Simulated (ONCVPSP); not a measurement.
# Building the ONCV potential for O (BLYP, scalar-relativistic).

* Element: O
* Generator: ONCVPSP 4.0.1
* Type: optimised norm-conserving Vanderbilt (ONCV)
* Functional: BLYP
* Relativity: scalar-relativistic
* Frozen core: [He]
* Valence charge: 6
* Reference configuration: 2s2 2p2 (charge +2)
* Partial waves: 2s: rc 0.55 bohr, ncon 4, nbas 7, qcut 14.7 1/bohr, 1 projector; 2p: rc 1.95 bohr, ncon 5, nbas 9, qcut 6.3 1/bohr, 1 projector; d scattering state at 0.29 Ha: rc 1.65 bohr, ncon 5, nbas 10, qcut 6.7 1/bohr, 2 projectors, debl 0.7 Ha
* Local potential: polynomial inside 0.50 bohr (lpopt 4, dvloc0 6 Ha)
* Core correction: Teter function, fcfact 2, rcfact 1.3

All-electron outer shells of the reference configuration (BLYP, scalar-relativistic, ld1.x):

| shell | level (eV) | outermost node (bohr) | outermost maximum (bohr) |
| --- | --- | --- | --- |
| 1s | -558.54 | – | 0.13 |
| 2s | -58.23 | 0.27 | 0.83 |
| 2p | -43.28 | – | 0.74 |

Q: Is a potential produced?

A: No. ONCVPSP 4.0.1 stopped with "optimize: ERROR ps0norm > uunorm, code will stop": the continuity conditions at rc already need more norm inside rc than the all-electron wave has, so norm conservation cannot be met. It happened in the s channel.

Timing: the ONCVPSP run behind this lasted 0.45 s of wall time on one thread (processor not recorded).
